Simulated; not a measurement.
Consider the isomerisation: `N=CC(F)[SiH3]` → `N/C=C(\F)[SiH3]`.

Gas-phase electronic energies from the program, PBE0-D4/def2-TZVP geometries. CBS: MP2 limit from def2 TZ/QZ plus the TZ coupled-cluster correction, frozen cores. Functionals use def2-TZVPP. One conformer a species, not always the lowest.

`N=CC(F)[SiH3]`:

Z-matrix (Å, degrees):
```
C
C 1 1.495
Si 1 1.913 2 111.0
F 1 1.392 2 109.8 3 120.0
H 1 1.097 2 110.1 3 -121.5
N 2 1.263 1 127.2 3 78.9
H 2 1.094 1 114.2 3 -98.4
H 3 1.483 1 108.9 2 56.1
H 3 1.485 1 107.6 2 -63.5
H 3 1.483 1 108.9 2 176.8
H 6 1.023 2 111.5 1 2.7
```

`N/C=C(\F)[SiH3]`:

Z-matrix (Å, degrees):
```
Si
C 1 1.849
H 1 1.487 2 106.6
H 1 1.488 2 111.4 3 -119.7
H 1 1.488 2 111.9 3 119.8
C 2 1.339 1 126.3 3 -1.2
F 2 1.371 1 117.2 3 179.1
N 6 1.369 2 125.3 1 -176.2
H 6 1.083 2 118.2 1 0.4
H 8 1.007 6 116.0 2 -15.7
H 8 1.004 6 117.1 2 -155.8
```

| level | ΔE (kJ/mol) |
| --- | --- |
| PBE0-D4 | -39.1 |
| r2SCAN0-D4 | -39.7 |

**Question.** What does CCSD(T)/CBS give? (Best estimate.)

**Answer.** Computed: -29.7 kJ/mol. The listed levels differ from it by -9.4, -10.0 kJ/mol.

Largest T1 diagnostic among the species: 0.013.

At CCSD(T), def2-SVP lies +9.4 kJ/mol from the extrapolated value and def2-TZVPP +5.4 kJ/mol. Leaving LDA and LC-ωPBE aside and taking each functional with its dispersion term where it has one, the values, not all of them listed here, spread over 10.0 kJ/mol, from r2SCAN0-D4 to ωB97X-V. LDA lies −15.2 kJ/mol from PBE without D4.

CCSD(T)/CBS has its own doubt, a few kJ/mol and more with outer-core shells, so smaller differences from it don't rank the levels.

Wall times of runs on species here (11 atoms): LC-wPBE/def2-TZVPP single point (2 runs), 2.1 to 2.5 s each; PBE0-D4/def2-TZVPP single point (2 runs), 2.3 to 2.4 s each; CCSD(T)/def2-SVP single point (2 runs), 4 to 4.7 s each; wB97X-V/def2-TZVPP single point (2 runs), 6 to 7 s each; PBE0-D4/def2-TZVP vibrational analysis (2 runs), 1.9 to 2.4 min each; CCSD(T)/def2-TZVPP single point (2 runs), 2.2 to 2.4 min each. They ran on 4 threads of Arm Neoverse V2. The hosts were shared, and the program was a development build.
